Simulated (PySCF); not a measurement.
A mixed set of molecules.

All values: PBE0/def2-SVPD (PySCF) at GFN2-xTB geometries, gas phase, one conformer each. Core orbitals are frozen in the response; Δα² is half the sum of the squared differences of the principal polarisabilities.

Question: Rank by dipole moment, lowest first.
A. `[CH2:1]=[N:2][CH2:3][CH2:4][C:5](=[O:6])[NH:7][CH3:8]` with C1–N2–C3–C4 -128°, N2–C3–C4–C5 -71°, C3–C4–C5–O6 -134°, C4–C5–N7–C8 -178°
B. `[O:1]=[C:2]([Cl:3])[c:4]1[cH:5][cH:6][cH:7][cH:8][cH:9]1` with O1–C2–C4–C5 180° (benzoyl chloride)
C. `[CH3:1][CH2:2][O:3][C:4](=[O:5])[C@H:6]([CH3:7])[F:8]` with C1–C2–O3–C4 84°, C2–O3–C4–O5 0°, O3–C4–C6–C7 104°
D. `[CH3:1][CH2:2][c:3]1[n:4][s:5][n:6][c:7]1[CH3:8]` with C1–C2–C3–N4 90°
E. `CC1=PC=PC=P1`
F. `[CH3:1][CH:2]([CH3:3])[c:4]1[n:5][n:6][cH:7][s:8]1` with C1–C2–C4–N5 -61°

Answer: E (0.70 D), C (1.23 D), D (2.52 D), F (3.03 D), B (4.04 D), A (5.12 D).

Question: Rank by HOMO–LUMO gap, lowest first.
A. `C1(F)=C(C#C)CC(O1)=O`
B. `Cc1pcpcp1`
C. `C(c1scnn1)(C)C`
D. `C=NCCC(=O)NC`
E. `C(=C)S(=O)(=O)O`
F. `CCOC(=O)[C@H](C)F`

Answer: B (4.84 eV), A (5.84 eV), D (6.08 eV), C (6.34 eV), E (7.64 eV), F (8.13 eV).

All values together:

```tsv
SMILES	formula	μ (D)	HOMO (eV)	LUMO (eV)	α (Å³)	Δα (Å³)	electrons	α per electron (Å³)
Cc1pcpcp1	C4H5P3	0.70	-7.33	-2.49	18.13	10.77	74	0.245
C#CC1=C(F)OC(=O)C1	C6H3FO2	3.02	-7.17	-1.33	11.20	8.68	64	0.175
CC(C)c1nncs1	C5H8N2S	3.03	-7.44	-1.10	13.12	4.89	68	0.193
C=CS(=O)(=O)O	C2H4O3S	4.10	-9.06	-1.42	8.06	2.73	56	0.144
C=NCCC(=O)NC	C5H10N2O	5.12	-7.02	-0.94	12.08	5.30	62	0.195
CCOC(=O)[C@H](C)F	C5H9FO2	1.23	-8.19	-0.07	10.19	2.52	64	0.159
O=C(Cl)c1ccccc1	C7H5ClO	4.04	-8.07	-2.31	14.44	9.90	72	0.201
CCc1nsnc1C	C5H8N2S	2.52	-7.37	-1.26	13.16	6.01	68	0.194
```

Conformers: `[CH3:1][CH:2]([CH3:3])[c:4]1[n:5][n:6][cH:7][s:8]1` with C1–C2–C4–N5 -61°; `[CH2:1]=[CH:2][S:3](=[O:4])(=[O:5])[OH:6]` with C1–C2–S3–O4 6°, C2–S3–O6–H 115°; `[CH2:1]=[N:2][CH2:3][CH2:4][C:5](=[O:6])[NH:7][CH3:8]` with C1–N2–C3–C4 -128°, N2–C3–C4–C5 -71°, C3–C4–C5–O6 -134°, C4–C5–N7–C8 -178°; `[CH3:1][CH2:2][O:3][C:4](=[O:5])[C@H:6]([CH3:7])[F:8]` with C1–C2–O3–C4 84°, C2–O3–C4–O5 0°, O3–C4–C6–C7 104°; `[O:1]=[C:2]([Cl:3])[c:4]1[cH:5][cH:6][cH:7][cH:8][cH:9]1` with O1–C2–C4–C5 180°; `[CH3:1][CH2:2][c:3]1[n:4][s:5][n:6][c:7]1[CH3:8]` with C1–C2–C3–N4 90°.

Q: How closely does the mean polarisability follow the number of electrons in this set?

A: The correlation coefficient is 0.93; α per electron runs from 0.144 to 0.245 Å³.

Time and hardware: 8 timed runs behind this (TDDFT PBE0/def2-SVPD; inputs of 10 to 18 atoms) needed 13 to 85 s of wall time each (median 51 s), on one thread of various Arm Neoverse and Intel Xeon processors (where recorded). Some hosts were shared with other jobs.
